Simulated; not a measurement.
Molecule: C3H8BS, net charge 0, doublet state. It need not be the lowest isomer of its formula. 
Structure (B3LYP-D3(BJ)/def2-TZVP minimum search):
SMILES: S(C)B(C)[CH2]
```xyz
13

C     -1.9890     1.0266    -0.1437
B     -0.8580     0.0245     0.0051
C     -1.0725    -1.5150     0.2542
S      0.7862     0.7587    -0.1299
C      1.9511    -0.6229     0.0794
H     -1.8317     2.0865    -0.3154
H     -3.0329     0.7345    -0.0859
H     -2.1294    -1.7814     0.3081
H     -0.6187    -2.1184    -0.5384
H     -0.6006    -1.8418     1.1863
H      2.9573    -0.2166     0.0037
H      1.8239    -1.0872     1.0553
H      1.8055    -1.3687    -0.6996
```
Charge 0, spin multiplicity 2.

Total electronic energies in hartree. Cores are frozen in the correlated levels unless marked. Open shells are spin-unrestricted. Spin-orbit coupling is left out. No relativistic terms. CBS(X,Y): correlation extrapolated as X^-3; Hartree-Fock from the larger set.

| level | program | energy (Eh) |
|---|---|---|
| HF/6-31G | unnamed code | -540.37556 |
| RI-HF/cc-pV(Q+d)Z | unnamed code | -540.56325 |
| BLYP-D4/def2-TZVPD | unnamed code + dftd4 | -542.16257 |
| BLYP/def2-TZVPD | unnamed code | -542.14014 |
| B97M-V/def2-TZVPD | unnamed code | -542.14468 |
| PBE0-D3(BJ)/def2-TZVPD | unnamed code + dftd3 | -541.91462 |
| r2SCAN0/def2-TZVPD | unnamed code | -542.09840 |
| HSE06/def2-TZVPD | unnamed code | -541.88841 |
| CAM-B3LYP-D3(BJ)/def2-TZVPD | unnamed code + dftd3 | -542.15580 |
| RI-MP2/cc-pV(Q+d)Z | unnamed code | -541.39041 |
| SCS-MP2/cc-pV(T+d)Z | unnamed code | -541.33051 |
| CCSD/6-31G* | unnamed code | -541.09381 |
| CCSD/cc-pVTZ | unnamed code | -541.38553 |
| CCSD(T)/cc-pV(T+d)Z | unnamed code | -541.42358 |
| CCSD(T)/CBS(cc-pV(T+d)Z,cc-pV(Q+d)Z) | unnamed code | -541.5176 |

Totals of different functionals don't rank their quality; only differences between species are comparable.
